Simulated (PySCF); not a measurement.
Point groups of optimised structures. Theory: PBE0-D3(BJ)/def2-SVP geometry optimisation, gas phase (PySCF 2.14.0). The symmetry is that of the one conformer found, every atom within 0.08 Å of its image; none is proved a minimum here.

(1) `[CH3:1][S:2][c:3]1[cH:4][cH:5][c:6]([C:7](=[O:8])[OH:9])[cH:10][cH:11]1` with C1–S2–C3–C4 0°, C5–C6–C7–O8 180°, C6–C7–O9–H 180°, H–C1–S2–C3 -62° (nearest H): symmetry, top, dipole?

(2) Point group, rotor type and polarity of `[F:1][B:2]([F:3])[CH2:4][CH2:5][CH2:6][C:7]([F:8])([F:9])[F:10]` with F1–B2–C4–C5 -167°, B2–C4–C5–C6 67°, C4–C5–C6–C7 176°?

(3) What symmetry has Cu(CNMe)(CN), `C[N+]#[C-]->[Cu][C]#N`?

(4) Point group, rotor type and polarity of `[O:1]=[C:2]([OH:3])[CH2:4][B:5]([F:6])[F:7]` with O1–C2–O3–H 2°, O1–C2–C4–B5 -97°, C2–C4–B5–F6 -24°?

Results:

(1) Cs; near-prolate asymmetric top; symmetry number 1; 2 operations, which sort the 19 atoms into 18 sets; dipole 3.30 D, in the ab plane, which is the mirror.

(2) C1; near-prolate asymmetric top; symmetry number 1; this conformer is chiral (no improper operation); dipole 2.05 D.

(3) C3v; prolate symmetric top; symmetry number 3; 6 operations, which sort the 9 atoms into 7 sets; dipole 12.69 D, along the axis.

(4) C1; near-prolate asymmetric top; symmetry number 1; this conformer is chiral (no improper operation); dipole 1.76 D; A, B, C = 5129, 1597, 1431 MHz.

Timing: 4 timed runs behind this (PBE0-D3(BJ)/def2-SVP geometry optimisation; inputs of 9 to 19 atoms) took 95 s to 4.9 min of wall time each, on one thread of Arm Neoverse N1 or Intel Xeon Platinum 8259CL. The hosts were shared, so the times are rough.
